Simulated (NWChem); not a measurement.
System: Si2H2, singlet; SMILES of its parts [SiH].[SiH]

```xyz
4

Si    -0.0754     1.0525     0.0000
Si     0.0754    -1.0525     0.0000
H      1.0941     2.0127     0.0000
H     -1.0941    -2.0127     0.0000
```
Atoms are numbered in this order, from 1.

All runs: NWChem. Pople sets run with spherical d functions. Low-valent species are run as closed-shell singlets; no triplet was tried in these runs. Structure relaxed at the PBE-D3(BJ)/def2-SVP level. Ions are spin-unrestricted doublets at the neutral geometry; other ion states weren't tried.

Q: Taking CAM-B3LYP/def2-TZVPD as the yardstick, which of these has the fewest basis functions while keeping “vertical ionisation energy, ΔSCF (eV)” within 0.2 eV of it: CAM-B3LYP/STO-3G; CAM-B3LYP/3-21G; CAM-B3LYP/6-31G*; CAM-B3LYP/6-311G**; CAM-B3LYP/6-31+G*; CAM-B3LYP/6-311++G**?

A: CAM-B3LYP/6-31G*.
| level | basis functions | vertical ionisation energy, ΔSCF (eV) |
|---|---|---|
| CAM-B3LYP/STO-3G | 20 | 4.40 |
| CAM-B3LYP/3-21G | 30 | 8.14 |
| CAM-B3LYP/6-31G* | 40 | 7.93 |
| CAM-B3LYP/6-31+G* | 48 | 7.96 |
| CAM-B3LYP/6-311G** | 64 | 7.96 |
| CAM-B3LYP/6-311++G** | 74 | 7.95 |
| CAM-B3LYP/def2-TZVPD | 104 | 7.90 |

The yardstick is one finite set, not the basis-set limit.
